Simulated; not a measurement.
`FB[O][InH2]` + `OC(F)(F)F` → `FBOC(F)(F)F` + `[OH][InH2]` at 500 K and 1 bar (ligand exchange at a B–O bond).

Program: an electronic-structure code. Geometries: PBE0-D4/def2-TZVP. ΔE: electronic, gas phase. CCSD(T)/CBS is the MP2 limit (def2-TZVPP, def2-QZVPP) plus CCSD(T) − MP2 in def2-TZVPP, frozen cores. Elements past krypton have def2 core potentials. For In outer-core shells are correlated without core-valence functions, which leaves a few kJ/mol of doubt a bond. One conformer a species, not always the lowest.

```
      species  CCSD(T)/CBS energy (Eh)  H − E (kJ/mol)  S (J/(mol·K))
`FB[O][InH2]`               -391.48685           121.8          384.1
  `OC(F)(F)F`               -413.21409           107.2          331.6
`FBOC(F)(F)F`               -537.90160           135.6          398.3
 `[OH][InH2]`               -266.78179            92.5          311.9
```

H − E and S are ideal-gas, rigid-rotor, harmonic terms from PBE0-D4/def2-TZVP, for one conformer and one mirror image of each species. 1 Eh = 2625.50 kJ/mol, R = 8.31446 J/(mol·K).

Question: By hand: ΔE, ΔH, ΔS and ΔG.

Answer: ΔE = (-537.90160) + (-266.78179) − (-391.48685) − (-413.21409) = 0.01755 Eh = 46.1 kJ/mol. Δ(H − E) = 135.6 + 92.5 − 121.8 − 107.2 = -0.9, so ΔH = 45.2 kJ/mol. ΔS = 398.3 + 311.9 − 384.1 − 331.6 = -5.5 J/(mol·K). ΔG = 45.2 − 500 × (-5.5)/1000 = 48.0 kJ/mol.

Question: By hand: the equilibrium constant, and the temperature at which ΔG would vanish if ΔH and ΔS stayed fixed.

Answer: log₁₀ K = −ΔG/(RT ln 10) = -5.0. ΔH and −TΔS have one sign here, so there is no such temperature.

The number of gas molecules stays the same, so ΔS is small and ΔH decides. A doubt of 5 kJ/mol in ΔE shifts log₁₀ K by 0.5 here. Other conformers and mirror images would add mixing entropy, several J/(mol·K) or more a flexible species. These are equilibria of isolated gas molecules and say nothing of rates. Largest T1 diagnostic: 0.017 (customary marks: 0.02 for closed shells, 0.045 for open ones).

ΔS is within the doubt of such terms, so its sign, and with it that verdict, could turn.

Wall-clock times of runs on species here (5 to 8 atoms): PBE0-D4/def2-TZVPP single point (4 runs), 0.96 to 5 s each; MP2/def2-QZVPP single point (3 runs), 11 to 26 s each; PBE0-D4/def2-TZVP relaxation (4 runs), 7.5 to 68 s each; CCSD(T)/def2-TZVPP single point (4 runs), 9 s to 2.8 min each. They ran on 2 to 4 threads of various AMD EPYC, Arm Neoverse and Intel Xeon processors (where recorded). Some hosts were shared with other jobs. The program was a development build.
